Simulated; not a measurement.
Results of a calculation; reference values are marked as such.
The radon ion Rn80+, 6 electrons, occupied as [He] 2s2 2p2.

Level of theory: scalar-relativistic Kohn-Sham, PBE, spin-unpolarised, spherical densities, point nucleus (a radial shooting solver on a logarithmic mesh with Libxc functionals).

Energy parts (eV):
part                      energy
total                 -329034.77
kinetic                407866.55
electron-nucleus      -745488.51
Hartree                 11552.04
exchange-correlation    -2964.85

Orbitals (lengths in bohr, moments of r in powers of bohr; <r^-3> diverges for s and p1/2):
orbital,occ.,eigenvalue (eV),<1/r>,<r^-3>
1s,2,-108481.9,109.7,-
2s,2,-26640.27,26.63,-
2p,2,-24031.18,22.94,38910
3s,0,-11244.16,11.00,-
3p,0,-10477.60,9.930,11900

The highest occupied level is 2p at -24031 eV. For comparison, the ionisation energy in NIST's Atomic Spectra Database is 26310 eV (theoretical). In exact Kohn-Sham theory the highest level is minus the ionisation energy, but local and semilocal functionals leave it too shallow, through self-interaction and a potential that decays too fast; potentials with the right tail come closer. Summed over all electrons, <r^2> = 0.01711 bohr^2, which gives a Langevin (diamagnetic) susceptibility term of -0.0135 x 10^-6 cm^3/mol.

Beside tabulated values, note that spin-unpolarised runs miss the spin-polarisation part of the exchange energy of open shells, and scalar-relativistic runs lack spin-orbit coupling.

Timing: the calculation behind this took 0.07 s (wall time) on one thread (processor not recorded).
